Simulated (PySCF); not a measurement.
## Finite-field polarisability of Li⁻ (lithium, charge -1)

[He] 2s2, closed-shell 1S. Computed with PySCF 2.14 in aug-cc-pVQZ-DK (6s5p4d3f2g, 80 functions), with the spin-free X2C one-electron Hamiltonian (Gaussian nucleus). Frozen: 1s2. Energy changes in a uniform field (μhartree):

| axis | F (au) | HF | MP2 | CCSD | CCSD(T) |
| --- | --- | --- | --- | --- | --- |
| x | 0.00043 | -98.525 | -90.771 | -73.786 | -73.786 |
| x | 0.00086 | -394.105 | -364.049 | -297.157 | -297.157 |

Question: Derive α along x at CCSD(T) from the two fields.

Answer: With ΔE = −αF²/2 − γF⁴/24, α = −(16 ΔE(F) − ΔE(2F))/(6F²) = 796.3 bohr³.

Question: And the mean polarisability at each level?

Answer: HF 1066, MP2 981.0, CCSD 796.3, CCSD(T) 796.3 bohr³.

The polarisability of an anion needs two sets of diffuse s and p functions; this basis lacks them, so these values show the method and not the converged property.
